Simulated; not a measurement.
Reactions of C2H9N3, SMILES `CNC(N)N`.

Computed with an electronic-structure code on PBE0-D4/def2-TZVP structures; ΔE is electronic, products minus reactants. CCSD(T)/CBS adds triple-zeta CCSD(T) − MP2 to the extrapolated MP2 energy (def2 sets, frozen cores). This one scheme is used for every species, atoms too. For atomizations the MP2-based limit and the directly extrapolated one differ by several kJ/mol either way, and by 10 to 25 for some Ge, Se and Sn compounds, so smaller differences from it don't rank the levels. DFT in def2-TZVPP. Open shells (•) are unrestricted, without spin–orbit coupling. Spin–orbit coupling would lower the free atoms: a little for C. One conformer a species, not always the lowest.

```tsv
reaction	PBE0-D4 (kcal/mol)	CCSD(T)/CBS(def2) (kcal/mol)
`CNC(N)N` + H₂S → `NC(N)S` + CH₃NH₂	3.1	3.5
`CNC(N)N` → `NCNCN`	5.3	5.5
`CNC(N)N` → `[CH2]` (triplet) + `NC(N)N`	98.5	98.7
`CNC(N)N` + H₂O → `CNC(N)O` + NH₃	-0.7	-0.1
`CNC(N)N` → 2 C• + 9 H• + 3 N•	1221.5	1215.5
`CNC(N)N` + `C[SiH](O)[SiH3]` → `CO[SiH](C)[SiH3]` + `NC(N)N`	7.5	7.7
`CNC(N)N` + H₂O → `NC(N)O` + CH₃NH₂	3.5	4.7
`CNC(N)N` + `OB(F)F` → `COB(F)F` + `NC(N)N`	7.8	7.7
`CNC(N)N` + H₂ → `CNCN` + NH₃	-13.6	-13.7
```

Largest T1 diagnostic: 0.012, for `OB(F)F`.

Wall-clock times of runs on species here: PBE0-D4/def2-TZVP vibrational analysis (15 runs), 0.15 s to 3.4 min each. They ran on 2 to 4 threads of various AMD EPYC, Arm Neoverse and Intel Xeon processors (where recorded). Some shared hosts; development build.
